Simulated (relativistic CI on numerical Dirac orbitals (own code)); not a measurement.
**Electric-dipole lines of Bh89+**

These numbers are calculated, not measured: Dirac-Coulomb-Breit CI, KLI orbitals optimised for each configuration, a model potential for QED, unscaled Slater integrals (own radial code, finite nucleus).

CI space (outside the closed core [Ne]): 3s²3p⁶, 3s²3p⁵3d, 3s3p⁶3d, 3s²3p⁵4s, 3s²3p⁵4p, 3s²3p⁵4d, 3s²3p⁵4f, 3s3p⁶4s, 3p⁶3d², 3p⁵3d³, 3p⁵3d²4s, 3p⁵3d²4p, 3p⁵3d²4d, 3p⁵3d²4f, 3p⁶3d4s, 3p⁵3d4s², 3p⁵3d4s4p, 3p⁵3d4s4d, 3p⁵3d4s4f. Double excitations out of closed p, d and f shells are left out; levels of such configurations are missing from the list, as are those of other unlisted configurations, and high levels can miss mixing partners.

```tsv
λ vac (nm)	Lower	Upper	A (s⁻¹)	log gf	S velocity/length
0.18570	3s²3p⁶ ¹S0 [1]	3s²3p⁵4d ¹P°1 [42]	1.04e+15	0.21	0.97
0.19275	3s²3p⁵3d ³F°2 [10]	3s²3p⁵4f ³G3 [137]	1.05e+15	0.61	0.99
0.19304	3s²3p⁵3d ³P°0 [2]	3s²3p⁵4f ³D1 [44]	5.36e+14	-0.05	0.97
0.19325	3s²3p⁵3d ³P°1 [3]	3s²3p⁵4f ³D2 [46]	6.50e+14	0.26	0.98
0.19338	3s²3p⁵3d ³D°2 [5]	3s²3p⁵4f ³F3 [47]	8.37e+14	0.52	0.99
0.19340	3s²3p⁵3d ³F°3 [4]	3s²3p⁵4f ³G4 [45]	1.05e+15	0.72	0.99
0.19353	3s²3p⁵3d ³D°2 [5]	3s²3p⁵4f ³D2 [46]	3.68e+14	0.01	0.98
0.19365	3s²3p⁵3d ³P°1 [3]	3s²3p⁵4f ³D1 [44]	5.07e+14	-0.07	0.97
0.19429	3s²3p⁵3d ³D°1 [11]	3s²3p⁵4f ³F2 [138]	9.33e+14	0.42	0.99
0.20429	3s²3p⁵3d ³P°2 [14]	3s²3p⁵4f ³D3 [139]	1.01e+15	0.65	0.98
0.20447	3s²3p⁵3d ³F°3 [15]	3s²3p⁵4f ³G4 [140]	1.05e+15	0.77	0.99
0.20470	3s²3p⁵3d ³F°4 [6]	3s²3p⁵4f ³G5 [48]	1.05e+15	0.86	0.99
0.20473	3s²3p⁵3d ¹D°2 [7]	3s²3p⁵4f ¹F3 [49]	8.70e+14	0.58	0.98
0.20506	3s²3p⁵3d ³D°3 [8]	3s²3p⁵4f ³F4 [50]	9.38e+14	0.73	0.99
0.20647	3s²3p⁵3d ¹P°1 [9]	3s²3p⁵4f ¹D2 [51]	8.44e+14	0.43	1.00
0.45560	3s²3p⁶ ¹S0 [1]	3s²3p⁵3d ³D°1 [11]	1.00e+14	-0.03	0.93
0.46522	3s²3p⁵3d ³F°3 [4]	3s3p⁶3d ³D2 [13]	1.20e+14	0.29	0.97
0.46549	3s²3p⁵3d ³F°4 [6]	3s3p⁶3d ³D3 [16]	1.10e+14	0.40	0.97
1.1631	3s²3p⁵4p ³D2 [21]	3s²3p⁵4d ³F°3 [30]	1.82e+13	0.41	1.02
1.1987	3s²3p⁵4s ³P°2 [18]	3s²3p⁵4p ³D3 [25]	1.81e+13	0.44	1.01
```

Terms are leading LS components. Brackets give the number of a level in order of energy, since labels repeat. The list gives strong lines, with weight on those to low levels, among the lowest 200 of 1944 levels, so that lines to higher ones, which can be the strongest, are missing. Levels whose partners in the same complex of configurations lie outside the list can be far off, and so can their lines. Rates are taken at the computed energies, electric ones in the length gauge. A velocity-to-length ratio far from 1 marks an uncertain rate.

At this charge energies of transitions that change n are usually good to better than 1 %, and those within a shell (Δn = 0) to a few per cent.

LS names give the leading component of a level, which can be under half, so a name can repeat, a term be missing and a line seem to break the LS rules.

The run behind this took 1.6 s of wall time on one thread of Intel Xeon Platinum 8375C (Ice Lake). The host was shared with other jobs.
